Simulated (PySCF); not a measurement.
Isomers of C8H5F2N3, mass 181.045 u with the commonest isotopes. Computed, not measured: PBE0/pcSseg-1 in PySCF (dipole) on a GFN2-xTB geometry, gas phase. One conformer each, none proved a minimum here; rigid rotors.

Question: Order these by rotational constant A, smallest first.
A. `[F:1][c:2]1[cH:3][cH:4][cH:5][cH:6][c:7]1-[n:8]1[n:9][cH:10][n:11][c:12]1[F:13]` with C6–C7–N8–N9 38°
B. `[F:1][c:2]1[cH:3][cH:4][c:5](-[n:6]2[n:7][cH:8][n:9][c:10]2[F:11])[cH:12][cH:13]1` with C4–C5–N6–N7 170°
C. `[F:1][c:2]1[cH:3][cH:4][c:5](-[n:6]2[cH:7][c:8]([F:9])[n:10][n:11]2)[cH:12][cH:13]1` with C4–C5–N6–C7 180°
D. `[F:1][c:2]1[cH:3][cH:4][cH:5][c:6](-[n:7]2[n:8][cH:9][c:10]([F:11])[n:12]2)[cH:13]1` with C5–C6–N7–N8 180°

Answer: A (1676 MHz), B (2298 MHz), D (2357 MHz), C (3306 MHz).

Question: Order these by dipole moment, largest first.
A. `[F:1][c:2]1[cH:3][cH:4][c:5](-[n:6]2[n:7][cH:8][n:9][c:10]2[F:11])[cH:12][cH:13]1` with C4–C5–N6–N7 170°
B. `[F:1][c:2]1[cH:3][cH:4][c:5](-[n:6]2[cH:7][c:8]([F:9])[n:10][n:11]2)[cH:12][cH:13]1` with C4–C5–N6–C7 180°
C. `[F:1][c:2]1[cH:3][cH:4][cH:5][c:6](-[n:7]2[n:8][cH:9][c:10]([F:11])[n:12]2)[cH:13]1` with C5–C6–N7–N8 180°

Answer: B (3.73 D), A (1.04 D), C (0.41 D).

Question: Order these by out-of-plane moment Σ m c² = (Ia + Ib − Ic)/2, smallest first.
A. `[F:1][c:2]1[cH:3][cH:4][cH:5][cH:6][c:7]1-[n:8]1[n:9][cH:10][n:11][c:12]1[F:13]` with C6–C7–N8–N9 38°
B. `[F:1][c:2]1[cH:3][cH:4][cH:5][c:6](-[n:7]2[n:8][cH:9][c:10]([F:11])[n:12]2)[cH:13]1` with C5–C6–N7–N8 180°
C. `[F:1][c:2]1[cH:3][cH:4][c:5](-[n:6]2[n:7][cH:8][n:9][c:10]2[F:11])[cH:12][cH:13]1` with C4–C5–N6–N7 170°

Answer: B (0.00 u·Å²), C (1.49 u·Å²), A (39.41 u·Å²).

```tsv
SMILES	point group	Ia (u·Å²)	Ib (u·Å²)	Ic (u·Å²)	κ	μa (D)	μb (D)	μc (D)
Fc1ccc(-n2ncnc2F)cc1	C1	219.91	1096.85	1313.77	-0.92	1.01	0.24	0.04
Fc1cccc(-n2ncc(F)n2)c1	Cs	214.43	1193.54	1407.97	-0.94	0.02	0.40	0.00
Fc1ccc(-n2cc(F)nn2)cc1	Cs	152.87	1386.28	1539.14	-0.98	2.35	2.90	0.01
Fc1ccccc1-n1ncnc1F	C1	301.46	778.77	1001.42	-0.75	3.44	1.28	0.39
```

Time and hardware: 4 timed runs behind this (PBE0/pcSseg-1 NMR shielding; inputs of 18 atoms) needed 52 to 59 s of wall time each, on one thread of Arm Neoverse V1 (where recorded). Some hosts were shared with other jobs, which can slow a run.
